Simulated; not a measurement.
`Cl[SiH2]/C=C\[Si](Cl)(Cl)Cl`, 12 atoms. Charge 0, multiplicity 1. All runs use 2 threads of an AMD EPYC 7R13 on a shared host and a share of an NVIDIA H100 80 GB. Correlated methods freeze the cores. Open-shell runs search over several starts.

**Question.** Give the basis size and wall time and peak host memory of each of these runs. RKS ωB97M-V/def2-QZVPP energy; RKS B3LYP-D4/def2-TZVPP energy and forces; UKS PBE0-D4/def2-TZVPP energy of the cation; RKS PBE0-D4/def2-TZVP relaxation (10 steps); UKS ωB97M-V/def2-TZVPP energy of the cation; UKS B2PLYP (frozen core)/def2-TZVPP energy of the cation; RKS PBE0-D4/def2-SVP energy; direct RPA on PBE orbitals/def2-TZVPP energy; UKS ωB97X-V/def2-TZVPP energy of the cation; RKS PBE0-D4/def2-QZVPP energy; RKS PBE-QIDH (frozen core)/def2-TZVPP energy; RKS ωB97M-V/def2-SVP energy. (Estimate.)

**Answer.** The program gave: Other jobs shared the machine, so times are rough.

```
                                level                    job  functions  wall time  peak host memory (GiB)
                 RKS PBE0-D4/def2-SVP                 energy        156      2.4 s                    0.79
RKS PBE-QIDH (frozen core)/def2-TZVPP                 energy        370      2.6 s                     1.6
                 RKS ωB97M-V/def2-SVP                 energy        156      2.8 s                    0.89
              RKS B3LYP-D4/def2-TZVPP      energy and forces        370      3.5 s                       1
direct RPA on PBE orbitals/def2-TZVPP                 energy        370      3.8 s                     1.6
               RKS PBE0-D4/def2-QZVPP                 energy        654      4.9 s                     1.2
  UKS B2PLYP (frozen core)/def2-TZVPP   energy of the cation        370      6.5 s                     1.7
               RKS ωB97M-V/def2-QZVPP                 energy        654        9 s                     1.3
               UKS ωB97M-V/def2-TZVPP   energy of the cation        370      9.5 s                     1.3
               UKS ωB97X-V/def2-TZVPP   energy of the cation        370      9.5 s                     1.2
               UKS PBE0-D4/def2-TZVPP   energy of the cation        370       11 s                     1.1
                RKS PBE0-D4/def2-TZVP  relaxation (10 steps)        308       16 s                       1
```

B3LYP here is the variant with VWN-RPA as its local correlation; programs differ in this.
